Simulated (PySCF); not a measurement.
def2 core potentials replace the inner electrons of Sn. The geometry has C5v symmetry (within 0.05 Å) and had no frequency check at the DFT level, so a distortion to lower symmetry isn't ruled out.

Delta-SCF ions had no search for a lower state. 

Cartesian coordinates (Å):
```xyz
23

Sn    -1.2575     2.0353     1.1469
B      0.5206     1.6756    -0.3996
B     -0.5987    -1.4561     0.4736
B      0.9650    -0.8158     1.0516
B     -1.1032     1.0108    -1.0000
B      0.8578     0.9430     1.2703
B     -0.5577    -0.1748     1.7022
B      0.7400    -1.1979    -0.6749
B     -0.9232    -0.7505    -1.1346
B      0.4399     0.3257    -1.5503
B      1.6068     0.2853    -0.1992
B     -1.7697    -0.1329     0.2989
H      0.9967     2.7332    -0.7792
H     -0.9734    -2.5791     0.7637
H      1.7054    -1.4822     1.7540
H     -1.8058     1.5857    -1.8155
H      1.5786     1.4687     2.1030
H     -0.8644    -0.4605     2.8482
H      1.3174    -2.1327    -1.2016
H     -1.5294    -1.3704    -1.9913
H      0.8057     0.4735    -2.7035
H      2.8049     0.4043    -0.3888
H     -2.9562    -0.3882     0.4263
```
Charge -2, spin multiplicity 1.

### Question
Predict the HOMO, total energy and vertical detachment energy (Delta-SCF) from ωB97X-D3(BJ)/def2-SVPD // PBE0-D3(BJ)/def2-SVP in PySCF.

### Answer

- HOMO: -1.31 eV
- total energy: -494.7157 Ha
- vertical detachment energy (Delta-SCF): 0.83 eV
